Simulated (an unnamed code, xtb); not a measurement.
Species: sum formula TiH$_{4}$S, charge 0, multiplicity 1. SMILES: [TiH3][SH]

Atoms: Ti1, H2, H3, H4, S5, H6. Bonds: Ti1-H2, Ti1-H3, Ti1-H4, Ti1-S5, S5-H6.

Optimised bond lengths (Å) and angles (degrees) at several levels: GFN1-xTB with xtb; GFN2-xTB with xtb; B3LYP-D3(BJ)/def2-TZVP with the unnamed code.

| coordinate | GFN1-xTB | GFN2-xTB | B3LYP-D3(BJ)/def2-TZVP |
|---|---|---|---|
| Ti1-H2 | 1.620 | 1.680 | 1.701 |
| Ti1-H3 | 1.617 | 1.681 | 1.695 |
| Ti1-S5 | 2.252 | 2.370 | 2.265 |
| S5-H6 | 1.317 | 1.345 | 1.356 |
| H2-Ti1-H3 | 114.9 | 116.6 | 111.2 |
| H2-Ti1-S5 | 103.6 | 102.6 | 109.1 |
